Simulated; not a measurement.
Values are calculated unless marked as measured or tabulated.
Spin polarisation of the 7s1 shell in the rutherfordium ion Rf3+. Start: [Rn] 5f14 7s(up 0.5, down 0.5); electrons of 7s are moved from spin down to spin up, other shells keep equal spins. Code: a radial shooting solver on a logarithmic mesh with Libxc functionals. Model: non-relativistic Kohn-Sham, r2SCAN, spin-polarised, spherical densities, point nucleus; meta-GGA in the generalised Kohn-Sham scheme.

\begin{tabular}{lrrrrr}
moment (Bohr magnetons) & E - E(0) (eV) & e(7s up) (eV) & e(7s down) (eV) & 6p down minus up (eV) & 5f down minus up (eV) \\ \hline
0 & 0.000 & -23.417 & -23.417 & 0.000 & 0.000 \\
0.25 & -0.034 & -23.666 & -23.125 & 0.004 & 0.018 \\
0.5 & -0.136 & -23.880 & -22.774 & 0.009 & 0.037 \\
0.75 & -0.313 & -24.063 & -22.341 & 0.016 & 0.056 \\
\end{tabular}

At moment 0.75 the spin-polarisation energy is -0.313 eV and the 7s exchange splitting 1.722 eV, that is 2.296 eV per Bohr magneton; E = -I m^2/4 would give I = 2.223 eV.

Timing: 5 timed runs behind this took 0.34 to 0.43 s of wall time each (median 0.37 s), on one thread (processor not recorded).
